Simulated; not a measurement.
Q: Species: Og I. Configuration: [Rn] 5f14 6d10 7s2 7p6 (a chosen configuration; the ground configuration is not known). All-electron calculation, scalar-relativistic Kohn-Sham, PBE, spin-polarised, spherical densities, point nucleus. Program: a radial shooting solver on a logarithmic mesh with Libxc functionals. Some entries of the table are withheld. Estimate them.

orbital,occ.,eigenvalue (hartree),<r^2> (bohr^2),r(max) (bohr)
1s,2,-8307.749,(1),0.004349
2s,2,(2),0.001619,0.03019
2p,6,-1231.830,0.001859,0.02961
3s,2,-472.9521,0.01075,0.08896
3p,6,-338.1765,0.01391,0.1006
3d,10,-269.5910,0.01203,0.08396
4s,2,(3),0.04811,0.1982
4p,6,-96.02378,0.06467,(4)
4d,10,-70.00512,0.07003,0.2325
4f,14,-46.96695,0.06244,0.1950
5s,2,-38.61024,0.1821,0.3930
5p,6,-24.06133,0.2565,(5)
5d,10,-14.37747,0.3241,0.5064
6s,2,-8.32192,0.7035,0.7604
5f,14,-5.67774,(6),0.5456
6p,6,-4.10590,1.117,0.9354
6d,10,-1.32117,1.914,1.148
7s,2,-1.05199,3.504,1.598
7p,6,-0.26053,8.321,2.267

A: 
(1) 1s <r^2> (bohr^2): 0.0001118
(2) 2s eigenvalue (hartree): -1742.681
(3) 4s eigenvalue (hartree): -139.3138
(4) 4p r(max) (bohr): 0.2291
(5) 5p r(max) (bohr): 0.4620
(6) 5f <r^2> (bohr^2): 0.4307

Timing: the run behind this took 1 s (wall time) on one thread of Intel Xeon Platinum 8259CL. The host was shared with other jobs, which can slow a run.
